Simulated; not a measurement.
Consider the germylene formation by 1,1-elimination: `[CH3][GeH]([NH2])[F]` → `CF` + `[NH2][GeH]`.

Isolated molecules relaxed with PBE0-D4/def2-TZVP; ΔE leaves out vibrations. CCSD(T)/CBS is the MP2 limit (def2-TZVPP, def2-QZVPP) plus CCSD(T) − MP2 in def2-TZVPP, frozen cores. This one scheme is used for every species. Functionals use def2-TZVPP. HSE06 is defined as in plane-wave codes. For Ge outer-core shells are correlated without core-valence functions, which leaves a few kJ/mol of doubt a bond. Scalar relativity is left out up to krypton. One conformer a species, not always the lowest.

Q: Is it downhill or uphill in electronic energy at CCSD(T)/CBS, and by how much? (Estimate.)

A: the program gave: Uphill: ΔE = +257.6 kJ/mol.

Q: What do these levels give: BLYP-D4, PBE0, r2SCAN0, HSE06, CAM-B3LYP, CCSD/def2-TZVPP? (An estimate is asked.)

A: the program gave: BLYP-D4 213.8, PBE0 248.1, r2SCAN0 266.9, HSE06 248.0, CAM-B3LYP 240.5, CCSD/def2-TZVPP 262.4 kJ/mol.

Largest T1 diagnostic among the species: 0.015.

Leaving LDA and LC-ωPBE aside and taking each functional with its dispersion term where it has one, the values, not all of them listed here, spread over 62.3 kJ/mol, from BLYP-D4 to PBE-QIDH. LDA lies +34.7 kJ/mol from PBE without D4. The D4 term adds +11.5 kJ/mol with B3LYP and +6.3 kJ/mol with PBE0; it sums over pairs of atoms, weighted by their polarisabilities, and B3LYP, whose exchange is more repulsive, gets the larger term. From BLYP to BHLYP (50 % exact exchange), in def2-TZVPP and without D4, ΔE moves by +43.0 kJ/mol.

B3LYP here is the variant with VWN-RPA as its local correlation; programs differ in this.

Wall-clock times of runs on species here (5 to 10 atoms): BLYP-D4/def2-TZVPP single point (3 runs), 0.55 to 1.8 s each on 2 to 4 threads; LC-wPBE/def2-TZVPP single point, 2.3 s on 4 threads; PBE0-D4/def2-TZVP vibrational analysis (3 runs), 7.5 s to 1.8 min each on 2 to 4 threads; CCSD(T)/def2-QZVPP single point (2 runs), 16 to 65 s each on 2 threads. The processor was Arm Neoverse V1 (where recorded). Some hosts were shared with other jobs. The program was a development build.
